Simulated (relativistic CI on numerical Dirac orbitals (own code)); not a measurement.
## Fl XXXVIII: q coefficients and field-shift factors

Method of calculation: Dirac-Coulomb-Breit CI, separate exchange-only KLI orbitals for each configuration, derivatives by finite differences, unscaled Slater integrals, QED left out (own radial code, finite nucleus).

CI space (outside the closed core [Kr] 4d10 4f14): 5s²5p⁶5d⁹, 5s²5p⁶5d⁸5f, 5s²5p⁵5d¹⁰, 5s²5p⁶5d⁸6s, 5s²5p⁵5d⁹5f, 5s5p⁶5d¹⁰, 5s²5p⁶5d⁷5f6s, 5s²5p⁶5d⁷6s². Levels of other configurations are missing.

With x = (α/α₀)² − 1 an excitation energy changes as ω = ω₀ + qx; K = 2q/ω₀ is the relative enhancement. Terms are leading LS components, so labels can repeat. The field-shift factor is F = δν/δ⟨r²⟩ for the transition from the lowest level.

Lowest level 5s²5p⁶5d⁹ ²D5/2.

```
              Level  ω₀ (cm⁻¹)  q (cm⁻¹)         K  F (GHz/fm²)
    5s²5p⁶5d⁹ ²D3/2     338275    344400      2.04          151
 5s²5p⁶5d⁸5f ⁴D°5/2    1677891    -10140   -0.0121          352
 5s²5p⁶5d⁸5f ⁴P°3/2    1681376     36130     0.043          368
 5s²5p⁶5d⁸5f ⁴F°7/2    1691925     -4947  -0.00585          358
5s²5p⁶5d⁸5f ²I°13/2    1709747    -11720   -0.0137          354
 5s²5p⁶5d⁸5f ⁴G°9/2    1714309     -8149  -0.00951          361
 5s²5p⁶5d⁸5f ²F°5/2    1715378     -4910  -0.00572          362
5s²5p⁶5d⁸5f ⁴H°11/2    1724298     -8610  -0.00999          359
 5s²5p⁶5d⁸5f ²G°7/2    1738637     -7133   -0.0082          364
 5s²5p⁶5d⁸5f ²D°3/2    1740281      2218   0.00255          374
  5s²5p⁵5d¹⁰ ²P°3/2    1748524    260300     0.298          456
 5s²5p⁶5d⁸5f ²H°9/2    1755141    -10190   -0.0116          369
 5s²5p⁶5d⁸5f ²P°1/2    1759507    -11990   -0.0136          373
5s²5p⁶5d⁸5f ⁴I°15/2    1779987     62690    0.0704          409
 5s²5p⁶5d⁸5f ²P°1/2    1782017     64400    0.0723          406
 5s²5p⁶5d⁸5f ²G°9/2    1785772     62520      0.07          411
5s²5p⁶5d⁸5f ⁴H°13/2    1794409     63510    0.0708          414
 5s²5p⁶5d⁸5f ²F°5/2    1803741    -970.6  -0.00108          378
 5s²5p⁶5d⁸5f ²F°7/2    1808255     62920    0.0696          415
5s²5p⁶5d⁸5f ²H°11/2    1812803     60830    0.0671          422
 5s²5p⁶5d⁸5f ²G°9/2    1837930     62370    0.0679          424
5s²5p⁶5d⁸5f ⁴G°11/2    1852754     63070    0.0681          423
 5s²5p⁶5d⁸5f ²D°5/2    1855671     56890    0.0613          421
```

At this charge energies of transitions that change n are usually good to better than 1 %, and those within a shell (Δn = 0) to a few per cent.
